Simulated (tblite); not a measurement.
Task: Write Cartesian coordinates for `CC#C[P@](=O)(O)C(F)(F)F` as optimised with GFN2-xTB.

Result: 
```xyz
14
C4H4F3O2P angstrom
C      2.3685   -1.7904    0.7063
C      1.3820   -0.7711    0.4788
C      0.5433    0.0761    0.3069
P     -0.6468    1.3189   -0.0444
O     -0.2041    2.6169   -0.5384
O     -1.5825    1.4033    1.2441
C     -1.7784    0.4129   -1.2484
F     -2.8146    1.1908   -1.5751
F     -2.2763   -0.7233   -0.7533
F     -1.1341    0.0980   -2.3749
H      3.1606   -1.4034    1.3460
H      2.7974   -2.0998   -0.2460
H      1.9053   -2.6512    1.1869
H     -1.7208    2.3218    1.4896
```

Any rigid rotation of these coordinates is as good. Atoms count from 1 in this order. All 3 C–F bonds measure 1.335 to 1.336 Å. The C–P distances run from 1.756 Å (C3–P4, drawn single) to 1.884 Å (P4–C7, drawn single), a spread of 0.128 Å. The C–C distances run from 1.204 Å (C2≡C3, drawn triple) to 1.437 Å (C1–C2, drawn single), a spread of 0.233 Å. The O–P distances run from 1.458 Å (P4=O5, drawn double) to 1.595 Å (P4–O6, drawn single), a spread of 0.137 Å.

Bonds between heavy atoms (Å): C1–C2 1.437, C2≡C3 1.204, C3–P4 1.756, P4=O5 1.458, P4–O6 1.595, P4–C7 1.884, C7–F8 1.336, C7–F9 1.336, C7–F10 1.335.

The geometry is computed with GFN2-xTB (gas phase).

Point group: C1 (no symmetry element, even within 0.4 Å). Its lowest GFN2-xTB frequency is 12 cm⁻¹, too small to tell a flat minimum from a shallow saddle. The numbers are those of one conformer (C3–P4–O6–H 134°).

Wall time of the runs with 14 atoms in the input: GFN2-xTB harmonic vibrations run, 0.43 s; GFN2-xTB geometry optimisation, 0.62 s. They ran on one thread of Intel Xeon 6975P-C. The times give a sense of scale, and aren't a controlled comparison. The hosts were shared, so the times are rough.
